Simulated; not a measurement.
Results of a calculation; reference values are marked as such.
Problem. All-electron atom: neutral darmstadtium in [Rn] 5f14 6d8.5 7s1 7d0.5 (fractional occupations, a model configuration). Level of theory: non-relativistic Kohn-Sham, exchange-only r2SCAN, spin-polarised, spherical densities, point nucleus; open shells are filled with parallel spins first (spin-orbit coupling, left out, can overturn this in heavy ions); meta-GGA in the generalised Kohn-Sham scheme; relativity is left out, which matters for an element this heavy (a radial shooting solver on a logarithmic mesh with Libxc functionals). Some entries of the table are withheld. Estimate them.

orbital  occ.  eigenvalue (eV)  <r> (bohr)
1s up       1        -145714.2     0.01373
1s down     1        -145714.2     0.01373
2s up       1        -26250.57     0.05709
2s down     1        -26250.47     0.05709
2p up       3        -25539.04     0.04805
2p down     3        -25538.97     0.04805
3s up       1        -7039.675      0.1402
3s down     1        -7039.653      0.1402
3p up       3        -6678.532      0.1324
3p down     3        -6678.511      0.1324
3d up       5        -6004.002      0.1140
3d down     5        -6003.953      0.1140
4s up       1        -1968.395      0.2896
4s down     1        -1968.367      0.2896
4p up       3        -1790.624      0.2867
4p down     3        -1790.585      0.2867
4d up       5        -1456.986      0.2782
4d down     5        -1456.927      0.2782
4f up       7        -988.5964      0.2570
4f down     7        -988.5357      0.2570
5s up       1        -474.4940      0.5702
5s down     1        -474.3712      0.5702
5p up       3        -396.8770      0.5845
5p down     3        -396.7554      0.5845
5d up       5        -256.2677      0.6193
5d down     5        -256.1353      0.6192
5f up       7         -78.3751      0.7186
5f down     7         -78.1581      0.7176
6s up       1         -73.5510       1.226
6s down     1         -72.5763       1.222
6p up       3         -48.9223         (1)
6p down     3         -47.8137         (2)
6d up       5         -11.4560       1.812
6d down   3.5          -9.9614       1.787
7s up       1          -6.0816       3.493
7s down     0          -3.9601       3.634
7p up       0          -2.4205       4.645
7d up     0.5          -0.2430       17.86

Solution. 
(1) 6p up <r> (bohr): 1.339
(2) 6p down <r> (bohr): 1.333

The run behind this took 0.3 s on one thread of Arm Neoverse V2. The host was shared with other jobs, which can slow a run.
